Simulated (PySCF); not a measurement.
**ClThN: from structure and modes to constants**

Method: PBE0/[Th Stuttgart RSC 1997 with ECP60, N def2-SVP, Cl def2-SVP], scalar-relativistic core potentials, density fitting, no spin–orbit coupling, PySCF.

The singlet minimum has Cs symmetry. Masses (u): Th 232.03805, N 14.00307, Cl 34.96885.

```xyz
3
charge 0 multiplicity 1, angstrom
Th   -0.2059    0.0000   -0.2178
N    -1.7540    0.0000    0.7031
Cl    2.0658    0.0000    1.1593
```

Harmonic wavenumbers (cm⁻¹): 115.8 (a', ×1), 307.9 (a', ×1), 1009.9 (a', ×1).

Q: What is the harmonic zero-point energy?

A: Half the sum of all 3 wavenumbers, 1434/2 = 717 cm⁻¹, which is 8.6 kJ/mol (1 cm⁻¹ = 0.0119627 kJ/mol).

Q: Find the vibrational entropy and heat capacity at 298.15 K.

A: With u = 1.43878 ω/T, each mode gives S = R[u/(eᵘ−1) − ln(1−e⁻ᵘ)] and C = R u² eᵘ/(eᵘ−1)².
```
ω (cm⁻¹)      u  S (J/(mol K))  C (J/(mol K))
   115.8  0.559          13.26           8.10
   307.9  1.486           5.75           6.94
  1009.9  4.874           0.38           1.53
```
The sums over all modes are S = 19.4 and C = 16.6 J/(mol K); the softest mode gives 68 % of the entropy.

Q: Give the standard entropy (298.15 K, 1 bar) by its translational, rotational, vibrational and spin parts, and Cp.

A: Sackur–Tetrode with M = 281.01 u gives 179.2; rotation with symmetry number 1 gives 108.7; vibration 19.4; spin R ln 1 = 0.0. The total is 307.2 J/(mol K), and Cp = 4 R + 16.6 = 49.8 J/(mol K).

This need not be the most stable arrangement of these atoms. With an element this heavy the missing spin–orbit coupling can shift these numbers.

Timing: the PySCF run behind this (3 atoms in its input) took 42 s of wall time on 4 threads (processor not recorded).
